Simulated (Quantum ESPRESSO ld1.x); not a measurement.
Values are calculated unless marked as measured or tabulated.
Species: the protactinium ion Pa82+. Configuration: [He] 2s2 2p5. Level of theory: scalar-relativistic Kohn-Sham, LDA (Slater exchange, VWN5 correlation), spin-polarised, spherical densities, point nucleus; open shells are filled with parallel spins first (ld1.x of Quantum ESPRESSO 7.5).

Radial electron density D(r) = 4 pi r^2 rho(r):

r (bohr),D(r) (e/bohr),spin D(r)
0.001598,36.65,0.00483
0.001984,47.12,0.0110
0.002442,59.05,0.0231
0.003031,73.11,0.0480
0.003732,87.60,0.0946
0.004632,102.4,0.187
0.005748,115.2,0.362
0.007077,123.4,0.669
0.008784,125.7,1.23
0.01081,121.1,2.15
0.01342,110.8,3.67
0.01666,99.50,5.96
0.02051,93.92,8.92
0.02545,98.62,12.5
0.03134,112.0,15.8
0.0389,125.3,17.7
0.04827,123.7,17.0
0.05944,101.5,13.6
0.07377,64.28,8.51
0.09082,30.81,4.10
0.1127,9.868,1.34
0.1399,1.981,0.277
0.1722,0.2459,0.0357
0.2138,0.01414,0.00215
0.2632,0.0004003,0.0000637

D(r) has 2 maxima, at r = 0.00844, 0.0428 bohr, and minima at 0.0210 bohr, inside which lie 2.05 electrons.

The calculation behind this took 0.6 s (wall time) on one thread (processor not recorded).
